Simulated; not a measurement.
Results of a calculation; reference values are marked as such.
Effect of the nuclear size on neutral thorium, [Rn] 6d2 7s2. Code: a radial shooting solver on a logarithmic mesh with Libxc functionals. Model: Dirac Kohn-Sham, exchange-only LDA, spin-unpolarised, spherical densities, finite nucleus; open shells are shared between the two j in proportion to 2j + 1; Fermi nuclear charge, rms radius 5.7848 fm. The rms radius is varied about that value; shifts are against it.

| rms radius (fm) | total energy shift (eV) | density at nucleus (e/bohr^3) | 1s1/2 shift (meV) | 2s1/2 shift (meV) | 6s1/2 shift (meV) | 6p1/2 shift (meV) | 7s1/2 shift (meV) | 6d5/2 shift (meV) | 7p1/2 (empty) shift (meV) |
|---|---|---|---|---|---|---|---|---|---|
| 5.2005 | -57.3 | 5.5e+06 | -22300 | -3680 | -10.2 | 0.831 | -0.869 | 0.788 | 0.290 |
| 5.3856 | -39.5 | 5.398e+06 | -15400 | -2530 | -7.01 | 0.572 | -0.598 | 0.542 | 0.200 |
| 5.7848 | 0 | 5.194e+06 | 0.000 | 0.000 | 0.000 | 0.000 | 0.000 | 0.000 | 0.000 |
| 5.9988 | 21.7 | 5.094e+06 | 8450 | 1390 | 3.85 | -0.314 | 0.329 | -0.298 | -0.110 |
| 6.4905 | 72.9 | 4.882e+06 | 28400 | 4680 | 12.9 | -1.05 | 1.10 | -1.00 | -0.368 |

Slopes of the eigenvalues against <r^2> in GHz/fm^2, as finite differences over the two radii next to the reference (eigenvalue slopes, not the field-shift constants of lines): 1s1/2 825000, 2s1/2 136000, 6s1/2 376, 6p1/2 -30.7, 7s1/2 32.1, 6d5/2 -29.1, 7p1/2 (empty) -10.7.

Cost: 5 timed runs behind this needed 0.18 s of wall time each, on one thread (processor not recorded).
